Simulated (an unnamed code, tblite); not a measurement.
Cost and result up the ladder for BeMe(NMe2) (C₃H₉BeN) (14 atoms). The state is a singlet with charge 0. Geometry: PBE-D4/def2-SVP.

```xyz
14

Be   -0.296    0.274   -0.872
C    -0.807    0.776   -2.395
H    -1.232   -0.047   -3.010
H     0.024    1.220   -2.987
H    -1.590    1.564   -2.332
N     0.169   -0.169    0.505
C     1.512   -0.639    0.784
C    -0.684   -0.166    1.678
H     2.030   -0.006    1.547
H     2.139   -0.627   -0.133
H     1.519   -1.685    1.177
H    -1.703    0.200    1.432
H    -0.796   -1.187    2.120
H    -0.283    0.492    2.488
```

The unnamed code on 2 threads of Arm Neoverse N1 on a shared host; xTB runs through tblite. Times are rough, summed over both states, and most runs start from the orbitals of an earlier one. PBE0-D4/def2-TZVP serves as the yardstick here, not as an exact answer. The other state is a doublet.

The xTB rows come from tblite.

Raw xTB energies of ions are shifted by several eV.

```tsv
level	functions	wall time	vertical IE (eV)	difference from PBE0-D4/def2-TZVP (eV)
GFN2-xTB	29	-	12.60	4.41
GFN1-xTB	38	-	13.35	5.16
PBE-D4/def2-TZVP	197	15 s	8.17	-0.02
PBE0-D4/def2-TZVP	197	19 s	8.19	0.00
r2SCAN-D4/def2-TZVP (with forces)	197	27 s	8.08	-0.11
```
